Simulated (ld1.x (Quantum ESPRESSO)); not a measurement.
## Ni: TM pseudisation with PBE, scalar-relativistic reference atom.

The input file (ld1.x (Quantum ESPRESSO) 7.5):

```
&input
   title='Ni', zed=28., rel=1, dft='PBE', iswitch=3,
   config='[Ar] 3d8 4s1 4p0',
   nld=3, rlderiv=2.75, eminld=-3.0, emaxld=5.0, deld=0.02
 /
 &inputp
   pseudotype=2, tm=.true., lloc=0,
   nlcc=.true., rcore=0.85,
   file_pseudopw='Ni.UPF', file_wfcaegen='ae.wfc', file_wfcncgen='nc.wfc', file_beta='beta', file_chi='chi'
 /
3
4P  2  1   0.00   0.00  2.55  2.55  0.0
3D  3  2   8.00   0.00  0.90  0.90  0.0
4S  1  0   1.00   0.00  1.90  1.90  0.0
 &test
   configts(1)='3d8 4s1 4p0'
 /
```

Command:

```bash
ld1.x < Ni.in > Ni.out
```

Output (shortened: banner, matrices, multipoles, cross overlaps and the repeated all-electron block are left out):

```
[... start of the log left out ...]
     s(1S/1S) =  1.000000  <r> =   0.0541  <r2> =    0.0039  r(max) =   0.0353
     s(2S/2S) =  1.000000  <r> =   0.2449  <r2> =    0.0708  r(max) =   0.2055
     s(2P/2P) =  1.000000  <r> =   0.2153  <r2> =    0.0569  r(max) =   0.1641
     s(3S/3S) =  1.000000  <r> =   0.7404  <r2> =    0.6333  r(max) =   0.6410
     s(3P/3P) =  1.000000  <r> =   0.7789  <r2> =    0.7166  r(max) =   0.6491
     s(3D/3D) =  1.000000  <r> =   0.9910  <r2> =    1.3076  r(max) =   0.6331
     s(4S/4S) =  1.000000  <r> =   2.5428  <r2> =    7.4295  r(max) =   2.1282
     s(4P/4P) =  1.000000  <r> =   3.2859  <r2> =   12.5165  r(max) =   2.6988

     ------------------------ End of All-electron run ------------------------

     --------------------- Generating NC pseudopotential ---------------------

      Generating local pot.: lloc=0, matching radius rcloc =   1.9000

      Computing core charge for nlcc:

       r > 0.85 : true rho core
       r < 0.85 : rho core = a sin(br)/r    a=  17.02  b=   2.88

      Integrated core pseudo-charge :   7.93

      Wfc   4P  rcut= 2.567  Using Troullier-Martins method

      Wfc   3D  rcut= 0.898  Using Troullier-Martins method

     ------------------- End of pseudopotential generation -------------------

     Computing logarithmic derivative in   2.74990

 %%%%%%%%%%%%%%%%%%%%%%%%%%%%%%%%%%%%%%%%%%%%%%%%%%%%%%%%%%%%%%%%%%%%%%%%%%%%%%
     Error in routine run_pseudo (1):
     Errors in PS-KS equation
 %%%%%%%%%%%%%%%%%%%%%%%%%%%%%%%%%%%%%%%%%%%%%%%%%%%%%%%%%%%%%%%%%%%%%%%%%%%%%%

     stopping ...
```

The run stopped because the pseudo-atom solver did not find the valence states with the expected number of nodes, which is the usual sign of a ghost state.

The run took about 0.36 s on one core of a shared server CPU.
